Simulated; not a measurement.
Values are calculated unless marked as measured or tabulated.
Lu4+, configuration [Xe] 4f11 5f2 (not the ground configuration).

Code: a radial shooting solver on a logarithmic mesh with Libxc functionals. Model: scalar-relativistic Kohn-Sham, r2SCAN, spin-polarised, spherical densities, finite nucleus; open shells are filled with parallel spins first (spin-orbit coupling, left out, can overturn this in heavy ions); meta-GGA in the generalised Kohn-Sham scheme; Fermi nuclear charge, rms radius 5.37 fm.

Energy parts (hartree):
| part | energy |
|---|---|
| total | -14555.9805 |
| kinetic | 15902.9842 |
| electron-nucleus | -35677.3508 |
| Hartree | 5515.7648 |
| exchange-correlation | -297.3786 |

Orbitals (lengths in bohr, moments of r in powers of bohr; r(max) is where P^2 peaks; r(90%) holds 90 % of the orbital's charge):
orbital	occ.	eigenvalue (hartree)	r(90%)	r(max)	<r>
1s down	1	-2329.643	0.0351	0.01213	0.01932
1s up	1	-2329.643	0.0351	0.01213	0.01932
2s up	1	-399.9828	0.127	0.06928	0.08183
2s down	1	-399.9822	0.127	0.06928	0.08183
2p up	3	-352.1417	0.119	0.05661	0.07293
2p down	3	-352.1410	0.119	0.05661	0.07293
3s up	1	-93.45451	0.311	0.1956	0.2124
3s down	1	-93.37152	0.311	0.1955	0.2123
3p up	3	-79.02856	0.317	0.1930	0.2122
3p down	3	-78.94539	0.317	0.1930	0.2121
3d up	5	-61.66969	0.299	0.1577	0.1926
3d down	5	-61.60618	0.299	0.1576	0.1925
4s up	1	-21.26967	0.683	0.4455	0.4760
4s down	1	-21.11183	0.683	0.4455	0.4762
4p up	3	-16.48613	0.732	0.4659	0.5043
4p down	3	-16.33138	0.732	0.4659	0.5047
4d up	5	-10.21419	0.808	0.4787	0.5399
4d down	5	-10.06129	0.809	0.4787	0.5408
5s up	1	-4.70941	1.56	1.007	1.098
5s down	1	-4.65049	1.58	1.012	1.106
5p up	3	-3.44396	1.79	1.122	1.243
5p down	3	-3.39626	1.79	1.128	1.247
4f up	7	-3.27159	1.03	0.4579	0.6306
4f down	4	-3.12389	1.05	0.4591	0.6368
5d up	0	-1.88620	2.38	1.387	1.612
5d down	0	-1.81894	2.33	1.381	1.582
6s up	0	-1.53843	3.45	2.300	2.455
6s down	0	-1.39836	3.47	2.280	2.445
5f up	2	-0.78066	4.47	2.649	3.016

The highest occupied level is 5f up at -21.243 eV. The configuration is held as typed, so some empty levels lie below it. The spin density at the nucleus is 4.92 e/bohr^3 (1s 0.05, 2s -0.80, 3s -18.62, 4s 7.80, 5s 16.49). The density falls to 0.001 e/bohr^3 at r = 4.47 bohr. Spin moment in Bohr magnetons: 5. The electron density at the nucleus is 1.176e+06 e/bohr^3 (large components only).

The run behind this took 0.31 s (wall time) on one thread (processor not recorded).
